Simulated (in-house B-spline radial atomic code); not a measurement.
**Ionising neutral meitnerium with different functionals**

Computed with a radial B-spline atomic code at the basis-set limit: scalar-relativistic (spin-free X2C) Hamiltonian, Fermi nucleus of rms radius 6.01962 fm, spin-polarised at highest spin, spherical fractional occupations for the functionals, and exact exchange of hybrids averaged over the configuration. The ionisation energy is the difference of two self-consistent energies, [Rn] 5f14 6d7 7s2 → [Rn] 5f14 6d6 7s2, without Breit or QED terms; ε is the level of the shell that loses the electron (its least bound occupied spin orbital). There is no spin-orbit coupling in this Hamiltonian.

```tsv
method	rung	ΔSCF (eV)	-ε(6d) (eV)
PBE0	global hybrid	9.06	6.16
B3LYP	global hybrid	9.26	6.04
TPSSh	global hybrid	9.13	5.38
M06-2X	global hybrid	8.64	7.50
BHandHLYP	global hybrid	8.83	7.32
r2SCAN0	global hybrid	8.95	6.08
B97-1	global hybrid	9.00	5.86
HSE06	range-separated hybrid	9.08	5.76
wB97X	range-separated hybrid	8.79	8.39
CAM-B3LYP	range-separated hybrid	9.11	7.59
LC-wPBE	range-separated hybrid	8.80	8.73
```

Question: Among the functionals, which spreads more, the ΔSCF values or the orbital energies?

Answer: The orbital energies: ΔSCF values span about 0.63 eV and the orbital energies 3.35 eV; here energy differences depend much less on the functional than eigenvalues do.

Timing: 11 timed runs behind this took 0.74 to 9.4 s of wall time each (median 1.1 s), on one thread (processor not recorded).
